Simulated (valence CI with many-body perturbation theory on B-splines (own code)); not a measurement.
**Ts CXIII: what each term of the Hamiltonian does**

Computed by relativistic CI+MBPT: three valence electrons over a frozen Dirac-Fock core [He], a basis of 11 s, 11 p, 9 d, 7 f, 5 g, 2 h, 1 i functions for each j, with the one-electron correlation potential Σ1 (screened to all orders), the two-electron term Σ2, the three-electron term Σ3, Breit, model QED; selected single and double excitations, second order for the rest (own B-spline code, finite nucleus).

No measured spectrum was set against this ion. As an estimate, large intervals hold to a few tenths of a per cent, small ones and those within an open d or f shell to about a per cent. The start configuration was taken from a lighter ion of the sequence.

Each rung adds one term. CI alone is the Dirac-Coulomb CI over the frozen core; QED comes last and gives the full result, which names the levels. Energies are above (2s^2 2p1/2) J=1/2 on the same rung, in eV.

Levels are named by their leading jj configuration (3d3/2^4 stands for four electrons in 3d with j = 3/2), which in mixed levels can hold well under half, so a name can repeat and another be missing. Letters in brackets count levels of one name in rising energy.

```csv
Level,CI alone
(2s 2p1/2^2) J=1/2,385
(2s^2 2p3/2) J=3/2,14947
(2s 2p1/2 2p3/2) J=3/2 [a],15137
(2s 2p1/2 2p3/2) J=5/2,15223
(2s 2p1/2 2p3/2) J=3/2 [b],15356
(2s 2p1/2 2p3/2) J=1/2,15345
(2p1/2^2 2p3/2) J=3/2,15731
(2s 2p3/2^2) J=5/2,30167
(2s 2p3/2^2) J=1/2,30340
(2s 2p3/2^2) J=3/2,30368
(2p1/2 2p3/2^2) J=3/2,30584
(2p1/2 2p3/2^2) J=5/2,30632
(2p1/2 2p3/2^2) J=1/2,30706
(2s^2 3s) J=1/2,35809
(2s^2 3p1/2) J=1/2,35919
(2s 2p1/2 3s) J=1/2 [a],35986
```

What do these energies become with core correlation, Breit and QED?

(2s 2p1/2^2) J=1/2 427 (+41.8); (2s^2 2p3/2) J=3/2 14768 (-179.1); (2s 2p1/2 2p3/2) J=3/2 [a] 14976 (-161.5); (2s 2p1/2 2p3/2) J=5/2 15004 (-219.6); (2s 2p1/2 2p3/2) J=3/2 [b] 15173 (-182.6); (2s 2p1/2 2p3/2) J=1/2 15181 (-163.5); (2p1/2^2 2p3/2) J=3/2 15600 (-130.2); (2s 2p3/2^2) J=5/2 29797 (-370.2); (2s 2p3/2^2) J=1/2 30021 (-319.3); (2s 2p3/2^2) J=3/2 30025 (-342.5); (2p1/2 2p3/2^2) J=3/2 30250 (-333.6); (2p1/2 2p3/2^2) J=5/2 30256 (-375.9); (2p1/2 2p3/2^2) J=1/2 30386 (-319.3); (2s^2 3s) J=1/2 35627 (-181.7); (2s^2 3p1/2) J=1/2 35741 (-178.0); (2s 2p1/2 3s) J=1/2 [a] 35820 (-166.4).

How does the ionisation energy move along the ladder, and which term matters most?

CI alone 61004, + Σ1 61005, + Σ2 61005, + Σ3 61005, + Breit 60800, + QED 60758 eV. The largest step is Breit, -204 eV.

The run behind this needed 2.1 min (wall time) on one thread of Arm Neoverse V1. The host was shared with other jobs, which can slow a run.
